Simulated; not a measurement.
`NB(F)F` + `CC(=O)O` → `CC(=O)OB(F)F` + NH₃  (ligand exchange at a B–N bond)

Gas-phase electronic energies from the program, PBE0-D4/def2-TZVP geometries. CCSD(T)/CBS is the MP2 limit (def2-TZVPP, def2-QZVPP) plus CCSD(T) − MP2 in def2-TZVPP, frozen cores. This one scheme is used for every species. DFT in def2-TZVPP. B3LYP here is the variant with VWN-RPA as its local correlation; programs differ in this. HSE06 is defined as in plane-wave codes. One conformer a species, not always the lowest.

```csv
level,ΔE (kJ/mol),difference from CCSD(T)/CBS
LDA (SPW92),37.4,13.3
PBE-D4,31.6,7.5
revPBE-D4,29.2,5.1
BLYP-D4,26.0,1.9
r2SCAN-D4,27.5,3.4
B97M-V,22.8,-1.3
PBE0-D4,31.3,7.2
B3LYP-D4,26.7,2.6
r2SCANh-D4,27.8,3.7
r2SCAN0-D4,28.3,4.2
HSE06-D4,31.3,7.2
CAM-B3LYP-D4,28.2,4.1
ωB97X-V,27.7,3.6
ωB97M-V,27.3,3.2
PBE,34.0,9.9
revPBE,33.2,9.1
BLYP,30.4,6.3
PBE0,33.5,9.4
B3LYP,30.4,6.3
r2SCANh,28.8,4.7
r2SCAN0,29.3,5.2
HSE06,33.5,9.4
BHLYP,28.9,4.8
CAM-B3LYP,30.6,6.5
LC-ωPBE,34.6,10.5
RPA@PBE/def2-TZVPP,21.3,-2.8
HF/def2-SVP,28.3,4.2
MP2/def2-SVP,26.2,2.1
CCSD/def2-SVP,25.1,1.0
HF/def2-TZVPP,24.1,0.0
MP2/def2-TZVPP,25.4,1.3
SCS-MP2/def2-TZVPP,24.1,0.0
CCSD/def2-TZVPP,23.8,-0.3
CCSD(T)/def2-TZVPP,23.2,-0.9
HF/def2-QZVPP,22.6,-1.5
MP2/def2-QZVPP,25.5,1.4
SCS-MP2/def2-QZVPP,24.2,0.1
HF/CBS(def2),22.4,-1.7
MP2/CBS(def2),26.4,2.3
CCSD/CBS(def2),24.7,0.6
CCSD(T)/CBS,24.1,0
```

Largest T1 diagnostic among the species: 0.015.

The D4 term adds −3.6 kJ/mol with B3LYP and −2.3 kJ/mol with PBE0; it sums over pairs of atoms, weighted by their polarisabilities, and B3LYP, whose exchange is more repulsive, gets the larger term. Leaving LDA and LC-ωPBE aside and taking each functional with its dispersion term where it has one, the values spread over 8.8 kJ/mol, from B97M-V to PBE-D4. LDA lies +3.4 kJ/mol from PBE without D4.

CCSD(T)/CBS has its own doubt, a few kJ/mol and more with outer-core shells, so smaller differences from it don't rank the levels.

Wall-clock times of runs on species here (4 to 10 atoms): LC-wPBE/def2-TZVPP single point, 0.75 s on 2 threads; PBE0-D4/def2-TZVPP single point (4 runs), 0.46 to 1.7 s each on 2 to 4 threads; B3LYP-D4/def2-TZVPP single point (4 runs), 0.83 to 3 s each on 2 to 4 threads; HSE06-D4/def2-TZVPP single point, 2.9 s on 2 threads; CCSD(T)/def2-QZVPP single point, 10 s on 2 threads; PBE0-D4/def2-TZVP vibrational analysis (4 runs), 7.5 to 91 s each on 2 to 4 threads. They ran on AMD EPYC 7R13 or Intel Xeon 6975P-C (where recorded). Some hosts were shared, so the times are rough. The program was a development build.
